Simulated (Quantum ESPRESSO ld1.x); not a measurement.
Species: Th. Configuration: [Hg] 6p5.5 6d2.5 7s2 (fractional occupations, a model configuration). Method: Dirac Kohn-Sham, PBE, spin-unpolarised, spherical densities, point nucleus; open shells fill j = l - 1/2 first; computed with ld1.x of Quantum ESPRESSO 7.5.

X-ray form factor f0, the Fourier transform of the density (f0(0) = 90):

| sin(theta)/lambda (1/angstrom) | f0 (electrons) |
|---|---|
| 0.05 | 88.128 |
| 0.1 | 83.887 |
| 0.15 | 79.235 |
| 0.2 | 74.859 |
| 0.25 | 70.785 |
| 0.3 | 66.981 |
| 0.4 | 60.176 |
| 0.5 | 54.313 |
| 0.6 | 49.190 |
| 0.8 | 40.785 |
| 1 | 34.408 |
| 1.25 | 28.274 |
| 1.5 | 23.462 |
| 2 | 17.171 |

The run behind this took 0.95 s (wall time) on one thread of Intel Xeon at 2.6 GHz. The host was shared, so the time is rough.
